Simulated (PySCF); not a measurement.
## Spinor energies of Rn⁺ (radon, charge +1)

Start: [Xe] 4f14 5d10 6s2 6p5; 6p1/2 filled at m_j = -1/2, +1/2; 6p3/2 filled at m_j = -1/2, +1/2, +3/2. Calculated with PySCF 2.14 in x2c-TZVPall-2c with one added diffuse shell each of s, p, d, f type (12s12p10d4f, 126 functions): generalised Hartree-Fock with the X2C-1e Hamiltonian and a Gaussian nucleus; one run each with spin-orbit coupling (SO) switched off, then screened by Boettger's factors.

```json
{"spinor shell": "1s1/2", "electrons": "2", "ε, spin-free (eV)": "-98992.7", "ε, screened SO (eV)": "-98940.5", "weight of nominal j (screened SO)": "1.000", "rms radius, screened SO (bohr)": "0.0169"}
{"spinor shell": "2s1/2", "electrons": "2", "ε, spin-free (eV)": "-18201.5", "ε, screened SO (eV)": "-18184.8", "weight of nominal j (screened SO)": "1.000", "rms radius, screened SO (bohr)": "0.0683"}
{"spinor shell": "2p1/2", "electrons": "2", "ε, spin-free (eV)": "-15465.5", "ε, screened SO (eV)": "-17470.1", "weight of nominal j (screened SO)": "1.000", "rms radius, screened SO (bohr)": "0.0575"}
{"spinor shell": "2p3/2", "electrons": "4", "ε, spin-free (eV)": "-15465.5", "ε, screened SO (eV)": "-14715.5", "weight of nominal j (screened SO)": "1.000", "rms radius, screened SO (bohr)": "0.0663"}
{"spinor shell": "3s1/2", "electrons": "2", "ε, spin-free (eV)": "-4549.1", "ε, screened SO (eV)": "-4543.3", "weight of nominal j (screened SO)": "1.000", "rms radius, screened SO (bohr)": "0.174"}
{"spinor shell": "3p1/2", "electrons": "2", "ε, spin-free (eV)": "-3764.6", "ε, screened SO (eV)": "-4220.4", "weight of nominal j (screened SO)": "1.000", "rms radius, screened SO (bohr)": "0.166"}
{"spinor shell": "3p3/2", "electrons": "4", "ε, spin-free (eV)": "-3764.6", "ε, screened SO (eV)": "-3589.4", "weight of nominal j (screened SO)": "1.000", "rms radius, screened SO (bohr)": "0.183"}
{"spinor shell": "3d3/2", "electrons": "4", "ε, spin-free (eV)": "-2995.1", "ε, screened SO (eV)": "-3071.5", "weight of nominal j (screened SO)": "1.000", "rms radius, screened SO (bohr)": "0.160"}
{"spinor shell": "3d5/2", "electrons": "6", "ε, spin-free (eV)": "-2995.1", "ε, screened SO (eV)": "-2939.6", "weight of nominal j (screened SO)": "1.000", "rms radius, screened SO (bohr)": "0.165"}
{"spinor shell": "4s1/2", "electrons": "2", "ε, spin-free (eV)": "-1134.0", "ε, screened SO (eV)": "-1131.9", "weight of nominal j (screened SO)": "1.000", "rms radius, screened SO (bohr)": "0.379"}
{"spinor shell": "4p1/2", "electrons": "2", "ε, spin-free (eV)": "-872.99", "ε, screened SO (eV)": "-988.60", "weight of nominal j (screened SO)": "1.000", "rms radius, screened SO (bohr)": "0.381"}
{"spinor shell": "4p3/2", "electrons": "4", "ε, spin-free (eV)": "-872.99", "ε, screened SO (eV)": "-827.79", "weight of nominal j (screened SO)": "1.000", "rms radius, screened SO (bohr)": "0.416"}
{"spinor shell": "4d3/2", "electrons": "4", "ε, spin-free (eV)": "-578.33", "ε, screened SO (eV)": "-595.73", "weight of nominal j (screened SO)": "1.000", "rms radius, screened SO (bohr)": "0.421"}
{"spinor shell": "4f5/2", "electrons": "6", "ε, spin-free (eV)": "-256.42", "ε, screened SO (eV)": "-259.30", "weight of nominal j (screened SO)": "1.000", "rms radius, screened SO (bohr)": "0.440"}
{"spinor shell": "4f7/2", "electrons": "8", "ε, spin-free (eV)": "-256.42", "ε, screened SO (eV)": "-252.22", "weight of nominal j (screened SO)": "1.000", "rms radius, screened SO (bohr)": "0.443"}
{"spinor shell": "5s1/2", "electrons": "2", "ε, spin-free (eV)": "-238.58", "ε, screened SO (eV)": "-237.84", "weight of nominal j (screened SO)": "1.000", "rms radius, screened SO (bohr)": "0.821"}
{"spinor shell": "5p1/2", "electrons": "2", "ε, spin-free (eV)": "-159.69", "ε, screened SO (eV)": "-183.43", "weight of nominal j (screened SO)": "1.000", "rms radius, screened SO (bohr)": "0.872"}
{"spinor shell": "5p3/2", "electrons": "4", "ε, spin-free (eV)": "-159.69", "ε, screened SO (eV)": "-149.94", "weight of nominal j (screened SO)": "1.000", "rms radius, screened SO (bohr)": "0.951"}
{"spinor shell": "5d3/2", "electrons": "4", "ε, spin-free (eV)": "-66.479", "ε, screened SO (eV)": "-68.978", "weight of nominal j (screened SO)": "1.000", "rms radius, screened SO (bohr)": "1.13"}
{"spinor shell": "5d5/2", "electrons": "6", "ε, spin-free (eV)": "-66.479", "ε, screened SO (eV)": "-64.056", "weight of nominal j (screened SO)": "1.000", "rms radius, screened SO (bohr)": "1.16"}
{"spinor shell": "6s1/2", "electrons": "2", "ε, spin-free (eV)": "-37.662", "ε, screened SO (eV)": "-37.471", "weight of nominal j (screened SO)": "1.000", "rms radius, screened SO (bohr)": "2.00"}
{"spinor shell": "6p1/2", "electrons": "2", "ε, spin-free (eV)": "-20.131", "ε, screened SO (eV)": "-23.153", "weight of nominal j (screened SO)": "0.990", "rms radius, screened SO (bohr)": "2.31"}
{"spinor shell": "6p3/2", "electrons": "3", "ε, spin-free (eV)": "-20.131", "ε, screened SO (eV)": "-18.777", "weight of nominal j (screened SO)": "0.993", "rms radius, screened SO (bohr)": "2.60"}
```

Task: Where does 4d5/2 lie, and what is the 4d spin-orbit splitting (screened SO)?

Result: At -564.94 eV, 30.790 eV above 4d3/2.

```json
{"quantity": "E (hartree)", "spin-free": "-23536.53437", "screened SO": "-23589.14541"}
{"quantity": "M_J", "spin-free": "3/2", "screened SO": "3/2"}
{"quantity": "⟨J²⟩", "spin-free": "3.762", "screened SO": "3.761"}
{"quantity": "⟨L²⟩", "spin-free": "2.009", "screened SO": "2.287"}
{"quantity": "⟨S²⟩", "spin-free": "0.753", "screened SO": "1.035"}
```

Each row is a mean over spinors that exchange with the open shell spreads, by up to 2.226 eV (6s1/2).

Breit and QED terms are absent; they matter most for the inner s and p1/2 levels.

Densities and radii are taken from the X2C orbitals without a picture-change correction, which distorts them close to the nucleus.

Without spin-orbit coupling the j labels of p, d and f shells carry no meaning; the spin-free column gives the mean over the occupied spinors of each nl shell.

Of two timed runs behind this, the shorter needed 9 s of wall time and the longer 9.9 s, on one thread of AMD EPYC 7B13. The hosts were shared with other jobs, which can slow a run. Work shared with other runs, such as the integrals, isn't counted.
